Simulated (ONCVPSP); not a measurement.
europium (Eu): ONCV pseudisation with PBE, scalar-relativistic reference atom.

Input for ONCVPSP 4.0.1:

```
# ATOM AND REFERENCE CONFIGURATION
# atsym  z   nc   nv     iexc    psfile
  Eu 63.00    9    4        4      upf
#
#   n    l    f
    1    0    2.00
    2    0    2.00
    2    1    6.00
    3    0    2.00
    3    1    6.00
    3    2   10.00
    4    0    2.00
    4    1    6.00
    4    2   10.00
    4    3    7.00
    5    0    2.00
    5    1    6.00
    6    0    2.00
#
# PSEUDOPOTENTIAL AND OPTIMIZATION
# lmax
    3
#
#   l,   rc,      ep,       ncon, nbas, qcut
    0    2.20    0.00    4    9    7.10
    1    1.85    0.00    4    7    4.20
    2    2.25    0.25    3    6    5.00
    3    0.95    0.00    4    8   19.40
#
# LOCAL POTENTIAL
# lloc, lpopt,  rc(5),   dvloc0
    4    5    0.70    0.00
#
# VANDERBILT-KLEINMAN-BYLANDER PROJECTORs
# l, nproj, debl
    0    2    2.60
    1    2    0.50
    2    1    2.10
    3    2    2.90
#
# MODEL CORE CHARGE
# icmod, fcfact, rcfact
    0    0.00    0.00
#
# LOG DERIVATIVE ANALYSIS
# epsh1, epsh2, depsh
   -3.00    5.00    0.02
#
# OUTPUT GRID
# rlmax, drl
    6.00    0.01
#
# TEST CONFIGURATIONS
# ncnf
    4
# nvcnf
#   n    l    f
    4
    4    3    7.00
    5    0    2.00
    5    1    6.00
    6    0    1.00
#
    4
    4    3    7.00
    5    0    2.00
    5    1    6.00
    6    0    0.00
#
    4
    4    3    6.00
    5    0    2.00
    5    1    6.00
    6    0    0.00
#
    4
    4    3    7.00
    5    0    2.00
    5    1    6.00
    6    0    1.50
#
```

Command:

```bash
oncvpsp.x < Eu.dat > Eu.out
```

The program printed (shortened: citation, most of the input echo, consistency checks and plot data are left out):

```
ONCVPSP  (Optimized Norm-Conservinng Vanderbilt PSeudopotential)
scalar-relativistic version 4.0.1

sratom123: lschfb convergence ERROR n,l,iter=   4   3   4
```

The run stopped because the all-electron bound-state solver failed for one shell.

The run took about 0.06 s on one core of a shared server CPU.
